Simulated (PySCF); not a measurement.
The PySCF input:
```python
from pyscf import gto, scf, dft, tdscf

mol = gto.Mole()
mol.atom = '''
    C    -0.00000000   -0.00000000   -0.17147693
    H     0.00000000    0.00000000    1.02886157
'''
mol.basis = '6-31g*'
mol.charge = 1
mol.verbose = 4
mol.build()

mf = dft.RKS(mol)
mf.xc = 'pbe0'
mf.kernel()
td = mf.TDDFT()
td.nstates = 2
td.kernel()
td.analyze()
```

Problem. Predict the lowest excitation energy found from PBE0/6-31G*, TDDFT in PySCF.

Solution. 2.70 eV

Problem. What nuclear repulsion energy does PBE0/6-31G*, TDDFT give?

Solution. 2.6451 Eh

Problem. What is the computed excitation energies found (PBE0/6-31G*, TDDFT)?

Solution. 2.70, 2.70 eV

Problem. Give the HOMO-LUMO gap at the level PBE0/6-31G*, TDDFT.

Solution. 5.30 eV

Problem. Estimate the total energy that PBE0/6-31G*, TDDFT returns for this input.

Solution. -38.0204 Eh
